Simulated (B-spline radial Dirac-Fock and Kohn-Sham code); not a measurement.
# Scattering functions of Cf⁸²⁺

System: californium as Cf⁸²⁺ in the configuration [Ne] 3s2 3p4.

The computed values come from a radial B-spline solver: Dirac-Fock densities. f₀ is the Fourier transform of the spherical electron density, S the Waller-Hartree incoherent function, and s = sin θ/λ. The electron scattering factor follows from the Mott-Bethe formula f_e = 0.023934 Å⁻¹·(Z − f₀)/s².

```
s (Å⁻¹)      f₀      S  f_e (Å)
      0  16.000  0.000        –
   0.05  15.997  0.003  785.059
    0.1  15.990  0.012  196.283
   0.15  15.977  0.027   87.250
    0.2  15.960  0.049   49.089
   0.25  15.937  0.076   31.425
    0.3  15.910  0.109   21.831
   0.35  15.877  0.148   16.045
    0.4  15.840  0.192   12.290
   0.45  15.798  0.242    9.716
    0.5  15.752  0.298    7.874
    0.6  15.645  0.425    5.475
    0.7  15.520  0.572    4.029
    0.8  15.378  0.737    3.090
    0.9  15.220  0.919    2.446
      1  15.046  1.117    1.985
    1.1  14.859  1.328    1.645
    1.2  14.658  1.550    1.385
    1.4  14.223  2.023    1.023
    1.6  13.750  2.521    0.788
    1.8  13.249  3.031    0.626
      2  12.731  3.542    0.510
    2.5  11.415  4.771    0.332
      3  10.164  5.866    0.234
    3.5   9.057  6.806    0.174
      4   8.126  7.603    0.134
      5   6.757  8.875    0.087
      6   5.838  9.874    0.061
```

f₀ starts at the number of electrons, 16, and has fallen to half at s ≈ 4.09 Å⁻¹. The sum of ⟨r²⟩ over the electrons is 0.1366 bohr². For an ion f_e diverges as s goes to zero, because of the net charge.
